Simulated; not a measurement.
Consider the ligand exchange at the Si–C bond: `C[SiH2]C(O)(F)F` + `CCS` → `CCS[SiH2]C` + `OC(F)F`.

Isolated molecules relaxed with PBE0-D4/def2-TZVP; ΔE leaves out vibrations. CCSD(T)/CBS adds triple-zeta CCSD(T) − MP2 to the extrapolated MP2 energy (def2 sets, frozen cores). DFT in def2-TZVPP. B3LYP here is the variant with VWN-RPA as its local correlation; programs differ in this. One conformer a species, not always the lowest.

`C[SiH2]C(O)(F)F`:

```xyz
12

C    -0.445   -1.512    0.821
Si   -0.610   -0.379   -0.645
C     0.621    1.091   -0.432
O     0.364    1.783    0.703
F     0.586    1.936   -1.510
F     1.917    0.633   -0.408
H    -1.124   -2.363    0.733
H    -0.682   -0.977    1.743
H     0.575   -1.893    0.897
H    -0.236   -1.039   -1.920
H    -1.966    0.212   -0.760
H     1.001    2.507    0.779
```

`CCS`:

Z-matrix (Å, degrees):
```
C
C 1 1.514
H 1 1.094 2 110.6
H 1 1.091 2 111.0 3 120.4
H 1 1.093 2 111.0 3 -119.6
S 2 1.813 1 114.1 3 -177.2
H 2 1.092 1 111.5 3 58.7
H 2 1.093 1 110.8 3 -60.2
H 6 1.343 2 96.8 1 -62.2
```

`CCS[SiH2]C`:

Cartesian coordinates in Å:
```
C 1.289 1.996 -0.594
C -0.188 1.708 -0.759
S -0.911 0.729 0.602
Si -0.181 -1.217 0.131
C -1.040 -2.425 1.262
H 1.878 1.076 -0.599
H 1.646 2.628 -1.412
H 1.483 2.510 0.349
H -0.765 2.635 -0.765
H -0.394 1.196 -1.701
H -0.472 -1.499 -1.304
H 1.296 -1.312 0.304
H -0.826 -2.193 2.308
H -2.121 -2.392 1.116
H -0.694 -3.442 1.062
```

`OC(F)F`:

```xyz
6

O     0.066   -0.063   -1.085
C    -0.235   -0.092    0.227
F    -0.236    1.154    0.761
F     0.687   -0.793    0.931
H     0.936    0.340   -1.197
H    -1.217   -0.546    0.363
```

```csv
level,ΔE (kJ/mol)
ωB97X-V,-80.6
ωB97M-V,-80.4
B2PLYP,-83.2
r2SCAN,-84.0
B3LYP,-77.7
HF/def2-TZVPP,-88.4
MP2/def2-TZVPP,-93.7
CCSD/def2-TZVPP,-85.2
```

(1) What does CCSD(T)/CBS give? (An estimate is asked.)

Largest T1 diagnostic among the species: 0.012.

Answers

(1) The program gave: -85.8 kJ/mol. The listed levels differ from it by 5.2, 5.4, 2.6, 1.8, 8.1, -2.6, -7.9, 0.6 kJ/mol.

From PBE to PBE0 (25 % exact exchange), in def2-TZVPP and without D4, ΔE moves by −6.0 kJ/mol. The D4 term adds −4.5 kJ/mol with B3LYP and −2.5 kJ/mol with PBE0; it sums over pairs of atoms, weighted by their polarisabilities, and B3LYP, whose exchange is more repulsive, gets the larger term.

CCSD(T)/CBS has its own doubt, a few kJ/mol and more with outer-core shells, so smaller differences from it don't rank the levels.

Wall-clock times of runs on species here (6 to 15 atoms): PBE0-D4/def2-TZVPP single point (4 runs), 1.4 to 3 s each on 2 to 4 threads, plus one NVIDIA H100 GPU for one of the runs; wB97X-V/def2-TZVPP single point (4 runs), 3.7 to 7 s each on 2 to 4 threads, plus one NVIDIA H100 GPU for one of the runs; CCSD(T)/def2-TZVPP single point (4 runs), 4.6 s to 3.2 min each on 2 to 4 threads, plus one NVIDIA H100 GPU for one of the runs; PBE0-D4/def2-TZVP vibrational analysis (2 runs), 39 to 50 s each on 2 to 4 threads. They ran on various AMD EPYC and Intel Xeon processors (where recorded). Some hosts and some GPUs were shared with other jobs. The program was a development build.
